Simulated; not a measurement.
Monolayer molecule family: binding per atom (eV) at several levels, gas phase, relaxed structures. Core potentials for Ag in the def2 sets, no spin–orbit coupling. Binding counts from free atoms in the multiplicity of their measured ground term, without zero-point energy. A dash marks a value that wasn't run or was left out as unsound. The structures are stationary points that may keep the symmetry of their start. Correlated methods freeze inner cores and use unrestricted references for open shells.

```csv
species,state,geometry,PBE-D4/def2-SVP,PBE-D4/def2-TZVP,r2SCAN-D4/def2-TZVP,PBE0-D4/def2-SVP,PBE0-D4/def2-TZVP,MP2/def2-SVP
Sc1ccc(C#Cc2ccc(C#Cc3ccccc3)cc2)cc1,singlet,r2SCAN-D4/def2-SVP,5.61,5.53,5.34,5.48,5.40,5.26
CCCCCCCCCCCCCCB(O)O,singlet,r2SCAN-D4/def2-SVP,4.38,4.33,4.26,4.33,4.28,4.14
CCCCCCCCCC[S][Ag],singlet,PBE-D4/def2-SVP,4.17,4.13,4.06,4.12,4.08,3.92
O=P(O)(O)CCCCCCCCCCCOc1ccccc1,singlet,r2SCAN-D4/def2-SVP,4.58,4.55,4.45,4.50,4.47,4.30
C=CCCCCCCCCC[SeH],singlet,PBE-D4/def2-SVP,4.27,4.23,4.15,4.22,4.18,4.02
SCCCCc1ccc(/N=N/c2ccccc2)cc1,singlet,PBE-D4/def2-SVP,4.98,4.91,4.75,4.87,4.80,4.63
CCCCCCCCCCCCP(=O)(O)O,singlet,PBE-D4/def2-SVP,4.30,4.28,4.20,4.24,4.22,–
```

(1) Estimate the rows for CCCCCCCCCCCCCCCCCCS (singlet, PBE-D4/def2-SVP geometry); CCCCCC[Si](OC)(OC)OC (singlet, PBE-D4/def2-SVP geometry); [C-]#[N+]C12CC3C4CC5CC3C(C1)C(C5)C4C2 (singlet, PBE-D4/def2-SVP geometry).

(1) 
```json
{"species": "CCCCCCCCCCCCCCCCCCS", "state": "singlet", "geometry": "PBE-D4/def2-SVP", "PBE-D4/def2-SVP": "4.28", "PBE-D4/def2-TZVP": "4.24", "r2SCAN-D4/def2-TZVP": "4.17", "PBE0-D4/def2-SVP": "4.24", "PBE0-D4/def2-TZVP": "4.19", "MP2/def2-SVP": "4.04"}
{"species": "CCCCCC[Si](OC)(OC)OC", "state": "singlet", "geometry": "PBE-D4/def2-SVP", "PBE-D4/def2-SVP": "4.27", "PBE-D4/def2-TZVP": "4.24", "r2SCAN-D4/def2-TZVP": "4.18", "PBE0-D4/def2-SVP": "4.21", "PBE0-D4/def2-TZVP": "4.18", "MP2/def2-SVP": "4.03"}
{"species": "[C-]#[N+]C12CC3C4CC5CC3C(C1)C(C5)C4C2", "state": "singlet", "geometry": "PBE-D4/def2-SVP", "PBE-D4/def2-SVP": "4.93", "PBE-D4/def2-TZVP": "4.85", "r2SCAN-D4/def2-TZVP": "4.73", "PBE0-D4/def2-SVP": "4.86", "PBE0-D4/def2-TZVP": "4.78", "MP2/def2-SVP": "–"}
```

Cost: 127 timed runs behind this (inputs of 33 to 57 atoms) took 2.7 s to 2.5 min of wall time each (median 13 s), on 2 to 4 threads of various AMD EPYC and Arm Neoverse processors, plus one NVIDIA H100 GPU for 88 of the runs. Of these: MP2/def2-SVP single point (8 runs, 33 to 57 atoms), 3.8 to 17 s each on 2 to 4 threads, plus one NVIDIA H100 GPU for 5 of the runs; r2SCAN-D4/def2-SVP relaxation (3 runs, 37 to 51 atoms), 39 to 98 s each on one NVIDIA H100 GPU, with 2 threads. Each time covers all that its run computed. The hosts and some GPUs were shared, so the times are rough. The program was a development build.
